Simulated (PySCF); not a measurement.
## Finite-field polarisability of Br²⁺ (bromine, charge +2)

[Ar] 3d10 4s2 4p3, high-spin 4S determinant. Computed with PySCF 2.14 in aug-cc-pVDZ-DK, with the spin-free X2C one-electron Hamiltonian (Gaussian nucleus). Frozen: [Ar] 3d10. Energy changes in a uniform field (μhartree):

```csv
axis,F (au),HF,MP2,CCSD,CCSD(T)
x,0.0049,-102.008,-99.321,-98.714,-98.798
x,0.0098,-408.055,-397.311,-394.891,-395.225
```

(1) Derive α along x at CCSD(T) from the two fields.

(2) And the mean polarisability at each level?

A double-zeta set is small for polarisabilities.

## Answers

(1) With ΔE = −αF²/2 − γF⁴/24, α = −(16 ΔE(F) − ΔE(2F))/(6F²) = 8.229 bohr³.

(2) HF 8.497, MP2 8.273, CCSD 8.223, CCSD(T) 8.229 bohr³.
